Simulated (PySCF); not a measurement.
These are B3LYP-D3(BJ)/def2-TZVP // PBE-D3(BJ)/def2-SVP in PySCF 2.14.0 values and carry that method's errors. Gas-phase values, no solvent. One relaxed conformer stands for a flexible species; it need not be the lowest. B3LYP has the VWN-RPA correlation part, as in Gaussian. 

Reference species: [Y(CH3)3] (neutral, multiplicity 1).

coordination number: 3
LUMO: -2.08 eV

Changed species: [Y(CH3)2(Br)] (1 of 3 CH3 replaced by Br; the reference has 0 of 3 CH3 replaced by Br).

**Question.** Predict the effect on the coordination number and LUMO.

**Answer.** the coordination number is nearly the same; the LUMO falls by 0.40 eV, to -2.48 eV.
